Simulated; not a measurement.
Q: These are the eigenvalues of the occupied orbitals of an atom or ion with whole-number occupations (hartree). Method: scalar-relativistic Kohn-Sham, PBE, spin-polarised, spherical densities, point nucleus; computed with a radial shooting solver on a logarithmic mesh with Libxc functionals.

1s up: -5270.610
1s down: -5270.415
2s up: -1227.163
2s down: -1227.032
2p up: -1045.282
2p down: -1045.096
3s up: -484.4320
3s down: -483.9263
3p up: -432.5854
3p down: -432.0857

Which element is it, and in what charge state? The configuration may be excited. Open shells, if any, are filled with parallel spins first.

A: Z = 98, californium, charge +81: Cf81+ in [Ne] 3s2 3p5. The list shows which subshells hold electrons but not how many an open one holds; the 1s level, -5270.6 hartree, gives Z - s = 102.7 by -(Z - s)^2/2, which with screening and relativity narrows Z to a few neighbours, and the depths of the outer levels then fix element, charge and occupations together.

Time and hardware: the run behind this took 0.12 s (wall time) on one thread (processor not recorded).
